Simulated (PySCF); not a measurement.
# Spinor energies of Mt⁷⁸⁺ (meitnerium, charge +78)

Start: [Ar] 3d10 4s2 4p1; 4p1/2 filled at m_j = +1/2. Calculated with PySCF 2.14 in an even-tempered Gaussian basis (15 s from 18 bohr⁻², ratio 2.8; 14 p from 23 bohr⁻², ratio 2.8; 8 d from 41 bohr⁻², ratio 2.8; 4 f from 91 bohr⁻², ratio 3): generalised Hartree-Fock with the X2C-1e Hamiltonian and a Gaussian nucleus; one run each with spin-orbit coupling (SO) switched off, then screened by Boettger's factors.

| spinor shell | electrons | ε, spin-free (eV) | ε, screened SO (eV) | weight of nominal j (screened SO) | rms radius, screened SO (bohr) |
| --- | --- | --- | --- | --- | --- |
| 1s1/2 | 2 | -184421.6 | -184164.1 | 1.000 | 0.0114 |
| 2s1/2 | 2 | -41700.8 | -41616.2 | 1.000 | 0.0466 |
| 2p1/2 | 2 | -33419.8 | -40581.0 | 1.000 | 0.0382 |
| 2p3/2 | 4 | -33419.8 | -31271.6 | 1.000 | 0.0502 |
| 3s1/2 | 2 | -15003.9 | -14974.9 | 1.000 | 0.119 |
| 3p1/2 | 2 | -12727.9 | -14516.1 | 1.000 | 0.112 |
| 3p3/2 | 4 | -12727.9 | -12161.7 | 1.000 | 0.133 |
| 3d3/2 | 4 | -11260.4 | -11506.9 | 1.000 | 0.114 |
| 3d5/2 | 6 | -11260.4 | -11080.2 | 1.000 | 0.119 |
| 4s1/2 | 2 | -7301.1 | -7292.7 | 1.000 | 0.247 |
| 4p1/2 | 1 | -6513.3 | -7127.3 | 1.000 | 0.237 |

```csv
quantity,spin-free,screened SO
E (hartree),-37480.23161,-37783.77857
M_J,1/2,1/2
⟨J²⟩,1.179,0.750
⟨L²⟩,2.001,2.318
⟨S²⟩,0.750,1.067
```

Each row is a mean over spinors that exchange with the open shell spreads, by up to 14.377 eV (3p1/2).

Breit and QED terms are absent; they matter most for the inner s and p1/2 levels.

Densities and radii are taken from the X2C orbitals without a picture-change correction, which distorts them close to the nucleus.

Without spin-orbit coupling the j labels of p, d and f shells carry no meaning; the spin-free column gives the mean over the occupied spinors of each nl shell, and its ⟨J²⟩ belongs to a mixture of degenerate components.
